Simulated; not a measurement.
PBE exchange is replaced step by step with exact exchange (0 % is PBE, 25 % PBE0; no dispersion term), basis def2-SVP. System: fac-CrBr3(py)3 (C₁₅H₁₅Br₃CrN₃). Charge 0, multiplicity 4. Geometry: PBE-D4/def2-SVP.

Geometry of the quartet:

```xyz
37

Cr    0.4791   -1.7647    0.0980
Br    0.2657   -3.1651    2.0827
N     0.6141   -0.3705   -1.5250
C     0.2244    0.9161   -1.3954
C     0.3244    1.8446   -2.4370
C     0.8517    1.4220   -3.6660
C     1.2525    0.0856   -3.8007
C     1.1195   -0.7832   -2.7104
H    -0.1830    1.2057   -0.4153
H    -0.0067    2.8806   -2.2770
H     0.9481    2.1257   -4.5069
H     1.6703   -0.2953   -4.7434
H     1.4166   -1.8414   -2.7554
Br   -0.4907   -3.4066   -1.4317
N     1.3633   -0.1868    1.3169
C     0.9814    0.0526    2.5888
C     1.5664    1.0470    3.3826
C     2.6030    1.8216    2.8467
C     3.0199    1.5575    1.5346
C     2.3816    0.5464    0.8092
H     0.2168   -0.6255    2.9931
H     1.2144    1.1911    4.4141
H     3.0899    2.6058    3.4463
H     3.8451    2.1159    1.0700
H     2.7151    0.2699   -0.2009
Br    2.7675   -2.4820   -0.3834
N    -1.5688   -1.0484    0.3748
C    -2.3185   -0.7713   -0.7178
C    -3.6524   -0.3599   -0.6360
C    -4.2534   -0.2427    0.6252
C    -3.4891   -0.5571    1.7555
C    -2.1586   -0.9608    1.5856
H    -1.8325   -0.9329   -1.6896
H    -4.2106   -0.1534   -1.5604
H    -5.3045    0.0690    0.7227
H    -3.9139   -0.5119    2.7685
H    -1.5479   -1.2980    2.4368
```

Single mean-field runs in def2-SVP are fitted with def2-universal-jkfit.

HOMO and LUMO are taken over both spins.

```csv
exact exchange (%),HOMO (eV),LUMO (eV),gap (eV),⟨S²⟩
0,-4.59,-2.96,1.63,3.801
5,-4.95,-2.79,2.16,3.806
10,-5.19,-2.62,2.56,3.811
15,-5.41,-2.46,2.95,3.815
25,-5.87,-2.13,3.74,3.822
35,-6.35,-1.80,4.55,3.826
50,-7.09,-1.32,5.77,3.826
```

Run times: 7 timed runs behind this (inputs of 37 atoms) took 12 to 19 s of wall time each (median 14 s), on one NVIDIA H100 GPU, with 2 threads of AMD EPYC 7R13. Among them: PBE-D4/def2-SVP single point, 12 s. Launch command: `dft run in.yaml --threads 2 --pin off --events-out ev --progress --plain --max-ram 32768MiB --backend cuda --devices 0, --max-vram 18GiB`. The hosts and some GPUs were shared, so the times are rough. The program was a development build.
